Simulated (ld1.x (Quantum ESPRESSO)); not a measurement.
manganese PAW: all-electron and pseudo phase curves

- Element: manganese (Mn)
- Generator: ld1.x (Quantum ESPRESSO) 7.5
- Type: PAW
- Functional: LDA (PZ)
- Relativity: scalar-relativistic
- Frozen core: [Ne]
- Valence charge: 15
- Reference configuration: 3s2 3p6 3d5 4s2 4p0
- Partial waves: 3s (bound): rcut 1.55, rcutus 1.70 bohr; 4s (bound): rcut 1.55, rcutus 1.70 bohr; 3p (bound): rcut 1.25, rcutus 1.35 bohr; 4p (bound, empty): rcut 1.25, rcutus 1.35 bohr; 3d (bound): rcut 1.10, rcutus 1.30 bohr; 3d channel at 2.6 Ry: rcut 1.10, rcutus 1.30 bohr
- Local potential: all-electron potential smoothed inside 1.25 bohr (lloc = -2)
- Core correction: Bessel-smoothed model core, default radius (core density twice the valence density)
- Augmentation charge: PSQ, inside the norm-conserving radii

The phase is arctan(r·u′/u) with u = r·R(r), unwrapped; energies in Ry, scanned from -8 to 5 Ry. A pole is an energy at which the radial function vanishes at the test radius. The pseudo phase is shifted by a multiple of π to meet the all-electron one at the reference energy, and phase errors are pseudo minus all-electron; the curves can meet again beyond the range given. Levels narrower than the energy grid can be missing from the lists of poles.

```json
{"channel": "s", "radius (bohr)": "1.84", "reference energy (Ry)": "-0.39", "poles, all-electron": "-6.09", "poles, pseudo": "-6.09", "unbroken range about the reference energy with phases within 0.05 rad": "below 4.1", "phase error 1 Ry above the reference energy (rad)": "-0.009"}
{"channel": "p", "radius (bohr)": "1.84", "reference energy (Ry)": "-0.11", "poles, all-electron": "-3.70", "poles, pseudo": "-3.70", "unbroken range about the reference energy with phases within 0.05 rad": "the whole range", "phase error 1 Ry above the reference energy (rad)": "-0.000"}
{"channel": "d", "radius (bohr)": "1.84", "reference energy (Ry)": "-0.52", "poles, all-electron": "0.16", "poles, pseudo": "0.16", "unbroken range about the reference energy with phases within 0.05 rad": "the whole range", "phase error 1 Ry above the reference energy (rad)": "+0.000"}
```

The ghost test of this file was not conclusive. Its overlap operator is not positive definite in a basis up to 400 Ry (lowest eigenvalue s -0.25), so the file is unfit for use: the generalised eigenproblem breaks down once the basis is large enough, and its test numbers describe a broken file.

Phases in the p channel:

```
E (Ry)  all-electron  pseudo
 -8.00         1.354   1.354
 -7.76         1.349   1.349
 -7.52         1.343   1.343
 -7.28         1.337   1.337
 -7.04         1.330   1.330
 -6.80         1.323   1.323
 -6.56         1.314   1.314
 -6.32         1.304   1.304
 -6.08         1.292   1.292
 -5.84         1.277   1.277
 -5.60         1.258   1.258
 -5.36         1.233   1.233
 -5.12         1.197   1.197
 -4.88         1.137   1.137
 -4.64         1.018   1.018
 -4.40         0.657   0.657
 -4.16        -0.714  -0.714
 -3.92        -1.403  -1.403
 -3.68        -1.581  -1.581
 -3.44        -1.661  -1.661
 -3.20        -1.708  -1.708
 -2.96        -1.741  -1.741
 -2.72        -1.766  -1.766
 -2.48        -1.788  -1.788
 -2.24        -1.809  -1.808
 -2.00        -1.828  -1.828
 -1.76        -1.847  -1.847
 -1.52        -1.866  -1.866
 -1.28        -1.886  -1.886
 -1.04        -1.908  -1.908
 -0.80        -1.932  -1.932
 -0.56        -1.958  -1.958
 -0.32        -1.989  -1.989
 -0.08        -2.023  -2.023
  0.16        -2.064  -2.064
  0.40        -2.112  -2.112
  0.64        -2.171  -2.171
  0.88        -2.244  -2.244
  1.12        -2.335  -2.335
  1.36        -2.452  -2.453
  1.60        -2.603  -2.603
  1.84        -2.794  -2.795
  2.08        -3.026  -3.028
  2.32        -3.282  -3.285
  2.56        -3.534  -3.537
  2.80        -3.753  -3.757
  3.04        -3.930  -3.934
  3.28        -4.069  -4.072
  3.52        -4.176  -4.180
  3.76        -4.261  -4.264
  4.00        -4.328  -4.331
  4.24        -4.383  -4.385
  4.48        -4.428  -4.430
  4.72        -4.465  -4.468
  4.96        -4.497  -4.500
```

Timing: the run behind this took 1.2 s on one thread (processor not recorded).
